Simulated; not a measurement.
H3AlCl3N, charge -1, doublet, at the geometry of the source list (a state made from the parent by changing its charge; the spin is typed, not shown lowest) (a gas-phase anion, which may not be bound at this level). Base run: CAM-B3LYP/3-21G.

Here is a job for the program.
Input:
```yaml
crystal:
  periodic: [false, false, false]
  atoms:
    - {symbol: Al, position_ang: [-0.04960000, 0.74120000, 0.80280000]}
    - {symbol: Cl, position_ang: [1.94840000, 1.19290000, 0.93450000]}
    - {symbol: Cl, position_ang: [-0.86010000, -0.44240000, 2.27100000]}
    - {symbol: Cl, position_ang: [-1.27960000, 2.10790000, -0.10970000]}
    - {symbol: N, position_ang: [0.04790000, -0.71630000, -0.77580000]}
    - {symbol: H, position_ang: [-0.64000000, -0.51370000, -1.49750000]}
    - {symbol: H, position_ang: [-0.13590000, -1.65040000, -0.41690000]}
    - {symbol: H, position_ang: [0.96880000, -0.71920000, -1.20840000]}
basis:
  gaussian:
    orbitals: 3-21G.json
hamiltonian:
  xc: cam_b3lyp
total_charge: -1
magnetization: {spin_polarized: true, initial_magnetization: 1}
```
The basis file holds 3-21G in the JSON format of the Basis Set Exchange.

Each row names what was changed in the base input (with any setting that the change needs).

| change | ΔE vs base (mEh) |
|---|---|
| base | 0.000 |
| accuracy = high | 0.005 |
| final_grid = 6, 12, 29 | -0.007 |
| point_charge = charge:1.0 position_ang:-2.5825, 1.7991, 4.4718 | -143.4 |
| lower_state_search = off | 0.000 |
| final_grid = 4, 8, 17 | 0.345 |
| final_grid = 10, 20, 41 | 0.000 |
| lower_state_search = full | 0.000 |
| point_charge = charge:-1.0 position_ang:-3.7762, 3.8589, 0.8672 | 115.8 |
| nuclear_model = gaussian | 1.103 |
| fitting.mean_field = cc-pVTZ-JKFIT | -0.560 |

A gas-phase anion may not be bound at this level; its values then depend on the basis.
